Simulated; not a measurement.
These are PBE-D3(BJ)/def2-SVP in values and carry that method's errors. Gas-phase values, no solvent. One relaxed conformer stands for a flexible species; it need not be the lowest.  In the def2 sets, heavy atoms carry core potentials.

Reference species: [(CH3Sn)12O14(OH)6]2+ (charge +2, multiplicity 1).

- HOMO–LUMO gap = 3.53 eV
- vertical electron affinity (Delta-SCF) = 6.11 eV
- LUMO = -7.45 eV
- HOMO = -10.98 eV

Changed species: [(n-C4H9Sn)12O14(OH)6]2+ (R = n-C4H9; the reference has R = CH3).

Q: What does the change do to the HOMO–LUMO gap, vertical electron affinity (Delta-SCF), LUMO and HOMO?

A: the HOMO–LUMO gap falls by 0.36 eV, to 3.17 eV; the vertical electron affinity (Delta-SCF) decreases by 0.35 eV, to 5.76 eV; the LUMO rises by 0.49 eV, to -6.96 eV; the HOMO goes up by 0.85 eV, to -10.13 eV.
